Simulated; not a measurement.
Reactions of H6SeSi2 (`[SiH3][SiH2][SeH]`).

Gas-phase electronic energies from the program, PBE0-D4/def2-TZVP geometries. CCSD(T)/CBS is the MP2 limit (def2-TZVPP, def2-QZVPP) plus CCSD(T) − MP2 in def2-TZVPP, frozen cores. This one scheme is used for every species. DFT in def2-TZVPP. B3LYP here is the variant with VWN-RPA as its local correlation; programs differ in this. No spin–orbit coupling; open shells (•) take unrestricted orbitals. For Se outer-core shells are correlated without core-valence functions, which leaves a few kJ/mol of doubt a bond. Scalar relativity is left out up to krypton. One conformer a species, not always the lowest.

```
                                                                                    reaction  B3LYP-D4 (kJ/mol)  ωB97X-V (kJ/mol)  CCSD(T)/CBS(def2) (kJ/mol)
                                              `[SiH3][SiH2][SeH]` → `[SiH3][SeH]` + `[SiH2]`                238               251                         241
                                            `[SiH3][SiH2][SeH]` → `[SeH]`• + `[SiH2][SiH3]`•                318               334                         341
                            `[SiH3][SiH2][SeH]` + `BOC(C)F` → `B[Se][SiH2][SiH3]` + `CC(O)F`                 52                52                          45
                `[SiH3][SiH2][SeH]` + `[NH2][Zn][OH]` → `[NH2][Zn][O][SiH3]` + `[SiH3][SeH]`               -101              -103                        -104
                     `[SiH3][SiH2][SeH]` + `C=C(Cl)OCC` → `C=C(Cl)O[SiH3]` + `CC[SiH2][SeH]`               -144              -142                        -150
`[SiH3][SiH2][SeH]` + `[CH3][Al]([OH])[SiH3]` → `[CH3][Al]([SiH3])[O][SiH3]` + `[SiH3][SeH]`               -104              -102                        -103
                     `[SiH3][SiH2][SeH]` + `N=CC[SiH3]` → `N=CC[SiH2][SiH3]` + `[SiH3][SeH]`                  3                 3                           3
                   `[SiH3][SiH2][SeH]` + `CO[SiH](N)N` → `N[SiH]([SiH3])[SeH]` + `CO[SiH2]N`                 24                25                          26
                                            `[SiH3][SiH2][SeH]` → `[SiH3]`• + `[SiH2][SeH]`•                306               331                         328
                                             `[SiH3][SiH2][SeH]` + H₂ → `[SiH3][SeH]` + SiH₄                -16               -18                         -15
```

Largest T1 diagnostic: 0.017, for `[NH2][Zn][OH]`.

Wall times of runs on species here (2 to 14 atoms): PBE0-D4/def2-TZVPP single point (24 runs), 0.05 to 15 s each on 2 to 4 threads, plus one NVIDIA H100 GPU for 2 of the runs; wB97X-V/def2-TZVPP single point (24 runs), 0.15 to 18 s each on 2 to 4 threads, plus one NVIDIA H100 GPU for 2 of the runs; PBE0-D4/def2-TZVP relaxation (24 runs), 0.15 s to 3.7 min each on 2 to 4 threads, plus one NVIDIA H100 GPU for 3 of the runs; PBE0-D4/def2-TZVP vibrational analysis (17 runs), 0.15 s to 3.9 min each on 2 to 4 threads. They ran on various AMD EPYC, Arm Neoverse and Intel Xeon processors (where recorded). Some hosts and some GPUs were shared with other jobs. The program was a development build.
